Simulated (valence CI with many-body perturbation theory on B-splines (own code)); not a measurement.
## E1 transitions of No⁸⁸⁺

Computed by relativistic CI+MBPT: four valence electrons over a frozen Dirac-Fock core [Ne], a basis of 11 s, 11 p, 9 d, 7 f, 5 g, 2 h, 1 i functions for each j, with the one-electron correlation potential Σ1, the two-electron term Σ2, the three-electron term Σ3, Breit, model QED; selected CI, second order for the rest (own B-spline code, finite nucleus).

No measured spectrum was set against this ion. As an estimate, large intervals hold to a few tenths of a per cent, small ones and those within an open d or f shell to about a per cent.

Lines 101 to 150 of 275 in falling wavelength, among levels below 4747.6 eV, chosen from the strongest by gf and those to the six lowest levels. Wavelengths and rates use the calculated energies. Electric multipoles are in the length gauge, E1 and E2 with the static RPA response of the core. Weak lines are less certain than strong ones. Lines between different terms over intervals too small for the method are left out, as are lines whose strength nearly cancels. The highest levels of a list are the least certain.

Levels are named by their leading jj configuration (3d3/2^4 stands for four electrons in 3d with j = 3/2), which in mixed levels can hold well under half, so a name can repeat and another be missing. Letters in brackets count levels of one name in rising energy.

| λ vac (Å) | Upper | Lower | A (s⁻¹) | S (a.u.) with core polarisation | S without |
| --- | --- | --- | --- | --- | --- |
| 17.11 | (3s 3p1/2 3p3/2 3d5/2) J=2 [c] | (3s 3p1/2 3p3/2^2) J=2 [b] | 5.88e+11 | 7.28e-03 | 7.34e-03 |
| 17.10 | (3s 3p1/2 3p3/2 3d5/2) J=1 [b] | (3s 3p1/2 3p3/2^2) J=0 | 1.05e+12 | 7.75e-03 | 7.81e-03 |
| 17.06 | (3s 3p1/2 3p3/2 3d5/2) J=3 [d] | (3s 3p1/2 3p3/2^2) J=2 [b] | 1.84e+12 | 3.16e-02 | 3.19e-02 |
| 17.03 | (3s^2 3p3/2 3d5/2) J=3 | (3s^2 3p3/2^2) J=2 | 3.12e+12 | 5.32e-02 | 5.37e-02 |
| 16.95 | (3s 3p1/2 3p3/2 3d5/2) J=4 [c] | (3s 3p1/2 3p3/2^2) J=3 | 1.52e+12 | 3.29e-02 | 3.32e-02 |
| 16.94 | (3s^2 3d3/2 3d5/2) J=4 | (3s^2 3p3/2 3d3/2) J=3 | 1.72e+12 | 3.72e-02 | 3.75e-02 |
| 16.80 | (3s 3p1/2 3p3/2 3d5/2) J=3 [b] | (3s 3p1/2 3p3/2^2) J=2 [a] | 2.42e+11 | 3.97e-03 | 4.01e-03 |
| 16.73 | (3s 3p1/2^2 3d5/2) J=2 | (3s 3p1/2^2 3p3/2) J=2 | 2.33e+11 | 2.69e-03 | 2.72e-03 |
| 16.41 | (3s 3p1/2 3p3/2 3d5/2) J=3 [d] | (3s 3p1/2 3p3/2^2) J=3 | 1.38e+11 | 2.11e-03 | 2.13e-03 |
| 16.35 | (3s 3p1/2 3p3/2 3d5/2) J=3 [c] | (3s 3p1/2 3p3/2^2) J=2 [a] | 2.94e+11 | 4.44e-03 | 4.48e-03 |
| 8.464 | (3s^2 3p3/2^2) J=2 | (3s^2 3p1/2 3d3/2) J=2 | 5.72e+09 | 8.56e-06 | 8.66e-06 |
| 8.429 | (3s^2 3p3/2^2) J=2 | (3s 3p1/2^2 3p3/2) J=1 | 4.96e+10 | 7.34e-05 | 7.41e-05 |
| 8.258 | (3s^2 3p3/2^2) J=0 | (3s 3p1/2^2 3p3/2) J=1 | 4.48e+10 | 1.24e-05 | 1.26e-05 |
| 8.250 | (3s^2 3p3/2^2) J=2 | (3s 3p1/2^2 3p3/2) J=2 | 1.67e+10 | 2.31e-05 | 2.34e-05 |
| 6.113 | (3s 3p1/2 3p3/2 3d3/2) J=2 [a] | (3s^2 3p1/2 3d3/2) J=2 | 8.98e+11 | 5.06e-04 | 5.11e-04 |
| 6.102 | (3s 3p1/2 3p3/2^2) J=2 [a] | (3s^2 3p1/2 3p3/2) J=2 | 1.65e+11 | 9.26e-05 | 9.38e-05 |
| 6.095 | (3s 3p1/2 3p3/2 3d3/2) J=2 [a] | (3s 3p1/2^2 3p3/2) J=1 | 8.26e+11 | 4.62e-04 | 4.66e-04 |
| 6.092 | (3s 3p1/2 3p3/2 3d5/2) J=2 [a] | (3s^2 3p1/2 3d5/2) J=2 | 5.31e+12 | 2.96e-03 | 2.99e-03 |
| 6.083 | (3s 3p1/2 3p3/2 3d3/2) J=1 [a] | (3s^2 3p1/2 3d3/2) J=2 | 5.22e+11 | 1.74e-04 | 1.76e-04 |
| 6.074 | (3s 3p1/2 3p3/2 3d3/2) J=0 | (3s 3p1/2^2 3p3/2) J=1 | 3.47e+11 | 3.84e-05 | 3.88e-05 |
| 6.065 | (3s 3p1/2 3p3/2^2) J=2 [a] | (3s^2 3p1/2 3p3/2) J=1 | 9.92e+12 | 5.46e-03 | 5.52e-03 |
| 6.065 | (3s 3p1/2 3p3/2 3d3/2) J=1 [a] | (3s 3p1/2^2 3p3/2) J=1 | 4.30e+08 | 1.42e-07 | 1.43e-07 |
| 6.059 | (3s 3p1/2 3p3/2 3d3/2) J=2 [d] | (3s^2 3p1/2 3d3/2) J=1 | 4.93e+12 | 2.70e-03 | 2.74e-03 |
| 6.057 | (3s 3p1/2 3p3/2 3d3/2) J=3 [a] | (3s^2 3p1/2 3d3/2) J=2 | 5.95e+11 | 4.56e-04 | 4.61e-04 |
| 6.027 | (3s 3p1/2 3d3/2^2) J=2 [a] | (3s 3p1/2^2 3d3/2) J=2 | 1.67e+12 | 9.00e-04 | 9.09e-04 |
| 6.017 | (3s 3p1/2 3p3/2 3d5/2) J=3 [b] | (3s^2 3p1/2 3d5/2) J=3 | 5.06e+12 | 3.81e-03 | 3.85e-03 |
| 6.013 | (3s 3p1/2 3p3/2^2) J=3 | (3s^2 3p1/2 3p3/2) J=2 | 6.86e+12 | 5.15e-03 | 5.21e-03 |
| 6.001 | (3s 3p1/2 3p3/2 3d3/2) J=2 [a] | (3s 3p1/2^2 3p3/2) J=2 | 4.76e+10 | 2.54e-05 | 2.54e-05 |
| 5.997 | (3s 3p1/2 3p3/2 3d5/2) J=4 [b] | (3s^2 3p1/2 3d5/2) J=3 | 3.36e+12 | 3.21e-03 | 3.25e-03 |
| 5.980 | (3s 3p1/2 3p3/2 3d5/2) J=2 [b] | (3s^2 3p1/2 3d5/2) J=3 | 6.60e+12 | 3.48e-03 | 3.52e-03 |
| 5.975 | (3s 3p1/2 3p3/2 3d3/2) J=2 [b] | (3s^2 3p1/2 3d3/2) J=2 | 8.65e+11 | 4.55e-04 | 4.60e-04 |
| 5.972 | (3s 3p1/2 3p3/2 3d3/2) J=1 [a] | (3s 3p1/2^2 3p3/2) J=2 | 8.16e+11 | 2.57e-04 | 2.60e-04 |
| 5.968 | (3s 3p1/2 3p3/2 3d3/2) J=2 [e] | (3s^2 3p1/2 3d3/2) J=1 | 2.14e+13 | 1.12e-02 | 1.13e-02 |
| 5.958 | (3s 3p1/2 3p3/2 3d5/2) J=3 [c] | (3s^2 3p1/2 3d5/2) J=3 | 2.15e+12 | 1.57e-03 | 1.59e-03 |
| 5.957 | (3s 3p1/2 3p3/2 3d3/2) J=2 [b] | (3s 3p1/2^2 3p3/2) J=1 | 1.21e+13 | 6.32e-03 | 6.38e-03 |
| 5.949 | (3s 3p1/2 3p3/2 3d5/2) J=4 [c] | (3s^2 3p1/2 3d5/2) J=3 | 1.55e+13 | 1.45e-02 | 1.46e-02 |
| 5.947 | (3s 3p1/2 3p3/2 3d3/2) J=1 [d] | (3s^2 3p1/2 3d3/2) J=1 | 7.53e+12 | 2.35e-03 | 2.37e-03 |
| 5.947 | (3s 3p1/2 3p3/2 3d5/2) J=3 [c] | (3s^2 3p1/2 3d5/2) J=2 | 2.56e+13 | 1.86e-02 | 1.88e-02 |
| 5.946 | (3s 3p1/2 3p3/2 3d3/2) J=3 [a] | (3s 3p1/2^2 3p3/2) J=2 | 9.35e+11 | 6.80e-04 | 6.87e-04 |
| 5.946 | (3s 3p1/2 3p3/2^2) J=0 | (3s^2 3p1/2 3p3/2) J=1 | 9.66e+12 | 1.00e-03 | 1.01e-03 |
| 5.932 | (3s^2 3d3/2^2) J=0 [a] | (3s^2 3p1/2 3d3/2) J=1 | 1.70e+13 | 1.75e-03 | 1.77e-03 |
| 5.930 | (3s 3p1/2 3p3/2^2) J=2 [b] | (3s^2 3p1/2 3p3/2) J=2 | 1.73e+13 | 8.91e-03 | 9.00e-03 |
| 5.928 | (3s 3p1/2 3p3/2 3d3/2) J=2 [c] | (3s^2 3p1/2 3d3/2) J=2 | 1.38e+13 | 7.07e-03 | 7.14e-03 |
| 5.927 | (3s 3p1/2 3d3/2^2) J=3 | (3s 3p1/2^2 3d3/2) J=2 | 9.27e+11 | 6.67e-04 | 6.72e-04 |
| 5.926 | (3s 3p1/2 3p3/2 3d5/2) J=1 [b] | (3s^2 3p1/2 3d5/2) J=2 | 1.13e+13 | 3.49e-03 | 3.52e-03 |
| 5.918 | (3s 3p1/2^2 3p3/2) J=1 | (3s^2 3p1/2^2) J=0 | 7.66e+12 | 2.35e-03 | 2.37e-03 |
| 5.915 | (3s 3p1/2 3p3/2^2) J=1 [a] | (3s^2 3p1/2 3p3/2) J=2 | 3.83e+10 | 1.17e-05 | 1.19e-05 |
| 5.911 | (3s 3p1/2 3p3/2 3d3/2) J=2 [c] | (3s 3p1/2^2 3p3/2) J=1 | 3.04e+12 | 1.55e-03 | 1.57e-03 |
| 5.901 | (3p1/2^2 3p3/2 3d3/2) J=1 | (3s 3p1/2^2 3d3/2) J=2 | 6.00e+12 | 1.83e-03 | 1.85e-03 |
| 5.895 | (3s 3p1/2 3p3/2^2) J=2 [b] | (3s^2 3p1/2 3p3/2) J=1 | 3.22e+12 | 1.63e-03 | 1.65e-03 |

The calculation behind this took 3.2 min of wall time on one thread of Intel Xeon Platinum 8488C (Sapphire Rapids). The host was shared with other jobs.
